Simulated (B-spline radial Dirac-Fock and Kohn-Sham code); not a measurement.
# 5p1/2 photoionisation of At⁵⁺ near threshold

System: astatine as At⁵⁺ in the configuration 1s2 2s2 2p6 3s2 3p6 3d10 4s2 4p6 4d10 4f14 5s2 5p6 5d10 6s2. The computed 5p1/2 threshold is 211.5 eV; without correlation, outer thresholds are uncertain by 1 to 2 eV.

Input file task.json (cfg lists n, l and occupation; rrms is the nuclear radius in fm):

```json
{"items": [{
  "Z": 85,
  "q": 5,
  "cfg": [[1, 0, 2], [2, 0, 2], [2, 1, 6], [3, 0, 2], [3, 1, 6], [3, 2, 10], [4, 0, 2], [4, 1, 6], [4, 2, 10], [4, 3, 14], [5, 0, 2], [5, 1, 6], [5, 2, 10], [6, 0, 2]],
  "A": 210,
  "rrms": 5.5391,
  "do": ["binding", "quiet", "photo", "scan"],
  "hv": [21.22, 74.5, 80, 200, 227.0, 1350.0, 1780.0, 4370.0, 6000, 12000, 15000, 17479.3, 35400.0, 80000, 90800.0, 105000.0]
}]}
```

Run with: `python xray_run.py task.json out`

Calculated with an atomic code on a B-spline grid, using a relativistic central-field model (Hartree-Slater potential of the initial state, Latter tail, multipole expansion of the photon field, Dirac-Fock thresholds). Interchannel coupling and autoionising resonances are not included, so magnitudes near threshold are approximate.

| kinetic energy (eV) | σ (Mb) | β |
| --- | --- | --- |
| 1.5 | 0.136 | 1.45 |
| 1.9 | 0.135 | 1.44 |
| 2.3 | 0.134 | 1.42 |
| 2.9 | 0.133 | 1.40 |
| 3.7 | 0.131 | 1.38 |
| 4.6 | 0.130 | 1.35 |
| 5.7 | 0.127 | 1.31 |
| 7.2 | 0.125 | 1.27 |
| 9.0 | 0.121 | 1.23 |
| 11.2 | 0.117 | 1.17 |
| 14.0 | 0.113 | 1.11 |
| 17.5 | 0.109 | 1.03 |
| 21.9 | 0.103 | 0.93 |
| 27.4 | 0.0956 | 0.82 |
| 34.2 | 0.0878 | 0.70 |
| 42.8 | 0.0795 | 0.56 |
| 53.5 | 0.0709 | 0.41 |
| 66.9 | 0.0623 | 0.26 |
| 83.7 | 0.0540 | 0.12 |
| 104.7 | 0.0465 | 0.00 |
| 130.9 | 0.0399 | -0.06 |
| 163.6 | 0.0344 | -0.05 |
| 204.6 | 0.0299 | 0.05 |
| 255.8 | 0.0262 | 0.22 |
| 319.9 | 0.0231 | 0.43 |
| 400.0 | 0.0203 | 0.67 |

The cross section shows no minimum in this range. It is largest at the lowest energy, 0.136 Mb. β ranges from -0.06 (at 130.9 eV) to 1.45.
